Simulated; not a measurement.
Th2+, 88 electrons, occupied as [Rn] 5f1 6d1.

Calculated with a radial shooting solver on a logarithmic mesh with Libxc functionals: scalar-relativistic Kohn-Sham, r2SCAN, spin-unpolarised, spherical densities, finite nucleus; meta-GGA in the generalised Kohn-Sham scheme; Fermi nuclear charge, rms radius 5.7848 fm.

Energy parts (hartree):
| part | energy |
|---|---|
| total | -26435.9421 |
| kinetic | 30782.5765 |
| electron-nucleus | -66609.4269 |
| Hartree | 9844.6001 |
| exchange-correlation | -453.6918 |

Orbitals (lengths in bohr, moments of r in powers of bohr; <r^-3> diverges for s and p1/2):
| orbital | occ. | eigenvalue (hartree) | <r^4> | <r^-3> |
|---|---|---|---|---|
| 1s | 2 | -4044.091 | 2.204e-07 | - |
| 2s | 2 | -751.5043 | 0.00003049 | - |
| 2p | 6 | -629.2374 | 0.00002718 | 43300 |
| 3s | 2 | -189.1062 | 0.001075 | - |
| 3p | 6 | -154.8360 | 0.001264 | 10440 |
| 3d | 10 | -123.9367 | 0.0009765 | 1179 |
| 4s | 2 | -48.08323 | 0.02202 | - |
| 4p | 6 | -36.83544 | 0.03026 | 2707 |
| 4d | 10 | -25.08247 | 0.03857 | 277.7 |
| 4f | 14 | -12.51952 | 0.04700 | 61.04 |
| 5s | 2 | -10.86258 | 0.4202 | - |
| 5p | 6 | -7.44515 | 0.6905 | 611.5 |
| 5d | 10 | -3.71737 | 1.496 | 50.48 |
| 5f | 1 | -0.48310 | 26.32 | 4.094 |
| 6s | 2 | -2.08816 | 10.61 | - |
| 6p | 6 | -1.26998 | 23.97 | 98.24 |
| 6d | 1 | -0.49044 | 139.4 | 4.706 |

The highest occupied level is 5f at -13.146 eV. The density falls to 0.001 e/bohr^3 at r = 4.13 bohr. Summed over all electrons, <r^2> = 62.97 bohr^2, which gives a Langevin (diamagnetic) susceptibility term of -49.9 x 10^-6 cm^3/mol.

Timing: the run behind this took 0.13 s of wall time on one thread (processor not recorded).
